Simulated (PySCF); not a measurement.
Structure problem from calculated spectra and properties.

Formula: C3ClF3O.

- Dipole: 1.17 D [CAM-B3LYP/def2-SVPD]
- Rotational structure: rotational constants A, B, C: 2.023, 1.565, 1.041 GHz [GFN2-xTB]
- UV, strongest line: among the 8 lowest singlet transitions: S5 at 7.32 eV (169 nm, f = 0.123) [TDDFT CAM-B3LYP/def2-SVPD]
- XPS: Cl2p3/2 207.5, C1s 293.4, C1s 295.4, C1s 299.1, O1s 541.0, F1s 694.3 (×3), Cl1s 2830.1 eV [ΔSCF SCAN, pcX-2 on the ionised atom, pcseg-1 elsewhere, spin-free X2C, 2p3/2 from a spin–orbit splitting computed afterwards within the 2p shell]
- Triplet: lowest triplet excitation (Tamm–Dancoff): 2.58 eV [TDA CAM-B3LYP/def2-SVPD]
- Polarisability: 54.7 au [CAM-B3LYP/def2-SVPD]
- UV, first state: lowest singlet excitation: 2.98 eV (415 nm, f = 0.000) [TDDFT CAM-B3LYP/def2-SVPD]

Gas-phase values; electronic properties from PySCF, density fitting. Levels stand in brackets. Isolated species at its GFN2-xTB geometry, gas phase.

Task: Give a SMILES that accounts for the data.

Result: Numbering: `[O:1]=[C:2]=[C:3]([Cl:4])[C:5]([F:6])([F:7])[F:8]`. Its formula, C3ClF3O, gives 2 degrees of unsaturation: 0 rings and 2 π bonds in the structure found. The core levels belong to: Cl2p3/2 207.5 eV, vinyl chlorine [Cl4]; C1s 293.4 eV, outer carbon of cumulated double bonds [C3]; C1s 295.4 eV, central carbon of a ketene [C2]; C1s 299.1 eV, CF3 carbon [C5]; O1s 541.0 eV, oxygen bonded to C [O1]; F1s 694.3 eV, fluorine of a CF3 group [F6/F7/F8]; Cl1s 2830.1 eV, vinyl chlorine [Cl4]. One atom of each topological class was ionised and stands for its class. The hole state at 295.4 eV has ⟨S²⟩ = 0.85 against 0.75, so that value is less sure. S1 is mainly HOMO→LUMO (weight 0.97); the largest Löwdin shares of the orbital it empties are 0.33 on the outer carbon of cumulated double bonds, 0.29 on the vinyl chlorine, 0.17 on the oxygen bonded to C and 0.16 on the central carbon of a ketene, of the orbital it fills 0.34 on the central carbon of a ketene, 0.28 on the oxygen bonded to C, 0.19 on the vinyl chlorine and 0.12 on the outer carbon of cumulated double bonds. The optimised geometry has point group Cs and is an asymmetric top. Structure: `O=C=C(Cl)C(F)(F)F`. Computed isomers that give other values at the same levels: `O=C(Cl)C(F)=C(F)F` (rotational constant A: 3.289 GHz; this holds for the one conformer computed). The assignments are read from this structure; whether some other isomer fits the data as well wasn't checked.

Shape of the structure used: `[O:1]=[C:2]=[C:3]([Cl:4])[C:5]([F:6])([F:7])[F:8]`: C2–C3–C5–F6 -120°.

Run times: 3 timed runs behind this (inputs of 8 atoms) took 27 to 63 s of wall time each, on one thread (processor not recorded). Among them: TDDFT CAM-B3LYP/def2-SVPD, 27 s.
